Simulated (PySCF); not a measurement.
All of these have the formula C3H14OSi3. Computed with PySCF 2.14.0, density-fitted response routines, TDDFT B3LYP/def2-SVPD, vertical, gas phase, core orbitals frozen in the response. Geometries: PBE0-D3(BJ)/def2-SVP; one conformer of each isolated species. Triplets are in the Tamm–Dancoff approximation.

A. `CCC[SiH2]O[SiH2][SiH3]`
B. `CC(C)O[SiH]([SiH3])[SiH3]`
C. `CC[Si@H](O)C([SiH3])[SiH3]`
D. `[SiH3][SiH2][SiH2]OC(C)C`

Lowest singlet levels (six at most, fewer where fewer were computed) with oscillator strengths:

1. 5.67 eV (f 0.023); 6.22 eV (f 0.003); 6.29 eV (f 0.091); 6.60 eV (f 0.021); 6.68 eV (f 0.055); 6.86 eV (f 0.006); T1 5.12 eV
2. 6.12 eV (f 0.091); 6.32 eV (f 0.028); 6.47 eV (f 0.002); 6.85 eV (f 0.052); 6.95 eV (f 0.016); 6.96 eV (f 0.049); T1 5.47 eV
3. 6.04 eV (f 0.012); 6.55 eV (f 0.001); 6.85 eV (f 0.010); 6.95 eV (f 0.021); 7.09 eV (f 0.019); 7.13 eV (f 0.097); T1 5.52 eV
4. 6.77 eV (f 0.003); 6.86 eV (f 0.005); 7.13 eV (f 0.019); 7.33 eV (f 0.008); 7.44 eV (f 0.026); 7.56 eV (f 0.040); T1 6.55 eV

Question: Which spectrum belongs to which structure?

Answer: 1 = B, 2 = D, 3 = A, 4 = C.
- A: S1 at 6.04 eV, HOMO→LUMO (98%); Löwdin shares by element: HOMO silicon 48%, oxygen 21% (atoms not listed hold the other 31%); LUMO silicon 53%, oxygen 10% (atoms not listed hold the other 37%); HOMO -7.55 and LUMO -0.53 eV.
- B: S1 at 5.67 eV, HOMO→LUMO (94%); Löwdin shares by element: HOMO silicon 52%, oxygen 24% (atoms not listed hold the other 24%); LUMO silicon 61%, oxygen 6% (atoms not listed hold the other 33%); HOMO -7.27 and LUMO -0.62 eV.
- C: S1 at 6.77 eV, HOMO→LUMO (69%), HOMO-1→LUMO (27%); Löwdin shares by element: HOMO carbon 49%, silicon 15% or more (atoms not listed hold the other 36%); LUMO silicon 31% or more, oxygen 17%, hydrogen 11% or more (atoms not listed hold the other 41%); HOMO -7.94 and LUMO -0.29 eV.
- D: S1 at 6.12 eV, HOMO→LUMO (88%); Löwdin shares by element: HOMO silicon 69%, oxygen 7% (atoms not listed hold the other 24%); LUMO silicon 60%, hydrogen 7% or more (atoms not listed hold the other 33%); HOMO -7.52 and LUMO -0.55 eV.
A and D have S1 within 0.08 eV of each other; their strongest listed levels stand at 7.13 eV (f 0.097) and 6.12 eV (f 0.091).

Run times: 4 timed runs behind this (TDDFT B3LYP/def2-SVPD; inputs of 21 atoms) needed 6.6 to 15 min of wall time each, on one thread of various Arm Neoverse processors. The hosts were shared, so the times are rough.
